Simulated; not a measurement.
Values are calculated unless marked as measured or tabulated.
Ba XXI, configuration [Ar] 3d9 4s2 4p6 5s1 (not the ground configuration).

Level of theory: non-relativistic Kohn-Sham, TASK exchange with Perdew-Wang LDA correlation, spin-unpolarised, spherical densities, point nucleus; meta-GGA in the generalised Kohn-Sham scheme; relativity is left out, which matters for an element this heavy (a radial shooting solver on a logarithmic mesh with Libxc functionals).

Energy parts (hartree):
total: -7684.5560
kinetic: 7681.6134
electron-nucleus: -17430.1354
Hartree: 2231.3904
exchange-correlation: -167.4244

Orbitals (lengths in bohr, moments of r in powers of bohr):
orbital  occ.  eigenvalue (hartree)      <r>
1s          2             -1331.581  0.02715
2s          2             -224.5013   0.1163
2p          6             -213.1148  0.09895
3s          2             -63.46555   0.3018
3p          6             -58.63952   0.2911
3d          9             -49.78640   0.2603
4s          2             -25.82580   0.6387
4p          6             -23.87719   0.6450
5s          1             -13.46312    1.151

The highest occupied level is 5s at -366.35 eV. The electron density at the nucleus is 1.245e+05 e/bohr^3. Summed over all electrons, <r^2> = 6.824 bohr^2, which gives a Langevin (diamagnetic) susceptibility term of -5.41 x 10^-6 cm^3/mol.

Time and hardware: the calculation behind this needed 0.07 s of wall time on one thread of AMD EPYC 7R43. The host was shared with other jobs.
